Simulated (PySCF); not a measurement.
Calculation: B3LYP-D3(BJ)/def2-TZVP // PBE-D3(BJ)/def2-SVP run with PySCF. Isolated molecules, 0 K electronic values unless said otherwise. One relaxed conformer stands for a flexible species; it need not be the lowest. B3LYP has the VWN-RPA correlation part, as in Gaussian. 

Reference species: [Zn(CH3)(OCH3)] (neutral, multiplicity 1).

The LUMO comes out as -0.64 eV and the coordination number is 2. The HOMO–LUMO gap is 6.25 eV. The charge on the central atom (meta-Löwdin) comes out as 1.14 e.

Changed species: [Zn(CH3)2] (0 of 2 CH3 replaced by OCH3; the reference has 1 of 2 CH3 replaced by OCH3).

Question: Give the shifts of the LUMO, coordination number, HOMO–LUMO gap and charge on the central atom (meta-Löwdin).

Answer: the LUMO rises by 0.54 eV, to -0.10 eV; the coordination number stays essentially unchanged; the HOMO–LUMO gap goes up by 0.60 eV, to 6.85 eV; the charge on the central atom (meta-Löwdin) drops by 0.10 e, to 1.04 e.
